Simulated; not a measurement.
Compare A (`B/C(=C\C)N=C`) with its isomer B (`C=C=NB(C)C`).

Program: an electronic-structure code. Geometries: PBE0-D4/def2-TZVP. ΔE: electronic, gas phase. CCSD(T)/CBS is the MP2 limit (def2-TZVPP, def2-QZVPP) plus CCSD(T) − MP2 in def2-TZVPP, frozen cores. DFT in def2-TZVPP. B3LYP here is the variant with VWN-RPA as its local correlation; programs differ in this. Each species was taken in one conformer, which may not be the lowest.

A:

```xyz
14

B    -0.168    0.981   -1.128
C     0.354    0.056   -0.021
C    -0.327   -1.035    0.403
C    -1.710   -1.444    0.074
N     1.654    0.181    0.537
C     2.151    1.331    0.684
H    -1.278    0.873   -1.552
H     0.549    1.800   -1.624
H     0.210   -1.692    1.089
H    -1.708   -2.442   -0.377
H    -2.213   -0.753   -0.599
H    -2.298   -1.534    0.994
H     1.634    2.259    0.412
H     3.150    1.421    1.108
```

B:

```xyz
14

C    -1.220   -2.586    1.508
C    -0.724   -1.537    0.896
N    -0.274   -0.582    0.339
B     0.254    0.536   -0.313
C     0.544    1.837    0.521
C     0.538    0.454   -1.857
H    -1.448   -3.483    0.950
H    -1.402   -2.558    2.573
H     0.500    1.693    1.601
H    -0.196    2.602    0.256
H     1.518    2.262    0.261
H     0.170    1.348   -2.371
H     1.622    0.440   -2.021
H     0.116   -0.427   -2.342
```

**Question.** Which is lower in electronic energy at CCSD(T)/CBS, and by how much? (An estimate is asked.)

**Answer.** Computed: B, by 45.8 kcal/mol.

**Question.** Give E(B) − E(A) in kcal/mol with MP2/def2-TZVPP, ωB97M-V, PBE-D4, B3LYP, B2PLYP, CCSD(T)/def2-TZVPP, PBE0-D4. (Best estimate.)

**Answer.** Computed: MP2/def2-TZVPP -48.0, ωB97M-V -48.7, PBE-D4 -50.9, B3LYP -50.7, B2PLYP -49.4, CCSD(T)/def2-TZVPP -45.5, PBE0-D4 -50.2. None reverses the order clearly.

Largest T1 diagnostic: 0.014.

The D4 term adds +1.3 kcal/mol with B3LYP and +0.6 kcal/mol with PBE0; it sums over pairs of atoms, weighted by their polarisabilities, and B3LYP, whose exchange is more repulsive, gets the larger term. From PBE to PBE0 (25 % exact exchange), in def2-TZVPP and without D4, E(B) − E(A) moves by +0.9 kcal/mol.

Wall-clock times of runs on species here (14 atoms): PBE-D4/def2-TZVPP single point (2 runs), 2 to 3.5 s each; PBE0-D4/def2-TZVPP single point (2 runs), 2 to 3.8 s each; wB97M-V/def2-TZVPP single point (2 runs), 7.5 to 15 s each; MP2/def2-QZVPP single point (2 runs), 28 to 37 s each; PBE0-D4/def2-TZVP vibrational analysis, 3.6 min; CCSD(T)/def2-TZVPP single point (2 runs), 6.2 to 19 min each. They ran on 4 threads of Arm Neoverse V1 or Intel Xeon Platinum 8559C (where recorded). Some hosts were shared, so the times are rough. The program was a development build.
